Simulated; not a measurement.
Results of a calculation; reference values are marked as such.
Charge is removed step by step from the 5f (averaged over the sub-levels emptied) level of Db9+, starting from [Rn] 5f10. Level of theory: Dirac Kohn-Sham, PBE, spin-unpolarised, spherical densities, finite nucleus; open shells are shared between the two j in proportion to 2j + 1; Fermi nuclear charge, rms radius 5.96 fm (estimated from 0.836 A^(1/3) + 0.57 fm) (a radial shooting solver on a logarithmic mesh with Libxc functionals).

removed (e) = 0: E - E(0) (eV) 0.000; eigenvalue (eV) -163.94; E minus straight line (eV) 0.000
removed (e) = 0.1: E - E(0) (eV) 16.513; eigenvalue (eV) -166.32; E minus straight line (eV) -1.083
removed (e) = 0.2: E - E(0) (eV) 33.264; eigenvalue (eV) -168.71; E minus straight line (eV) -1.927
removed (e) = 0.3: E - E(0) (eV) 50.254; eigenvalue (eV) -171.10; E minus straight line (eV) -2.533
removed (e) = 0.4: E - E(0) (eV) 67.485; eigenvalue (eV) -173.51; E minus straight line (eV) -2.898
removed (e) = 0.5: E - E(0) (eV) 84.956; eigenvalue (eV) -175.92; E minus straight line (eV) -3.022
removed (e) = 0.6: E - E(0) (eV) 102.67; eigenvalue (eV) -178.34; E minus straight line (eV) -2.904
removed (e) = 0.7: E - E(0) (eV) 120.62; eigenvalue (eV) -180.77; E minus straight line (eV) -2.544
removed (e) = 0.8: E - E(0) (eV) 138.82; eigenvalue (eV) -183.21; E minus straight line (eV) -1.940
removed (e) = 0.9: E - E(0) (eV) 157.27; eigenvalue (eV) -185.66; E minus straight line (eV) -1.093
removed (e) = 1: E - E(0) (eV) 175.96; eigenvalue (eV) -188.11; E minus straight line (eV) 0.000

Removing the whole electron costs 175.96 eV by Delta-SCF, against 163.94 eV from minus the eigenvalue at the starting occupation. Slater's transition state (half an electron removed) gives 175.92 eV. Integrating minus the eigenvalue over the occupation (Janak's theorem) gives 175.96 eV. The mean slope of the eigenvalue, de/dn, is 24.2 eV per electron. Ionisation energy of Db9+ in the NIST Atomic Spectra Database: 172 eV (theoretical).

Beside tabulated values, note that spin-unpolarised runs miss the spin-polarisation part of the exchange energy of open shells.

Timing: 11 timed runs behind this took 0.24 s of wall time each, on one thread (processor not recorded).
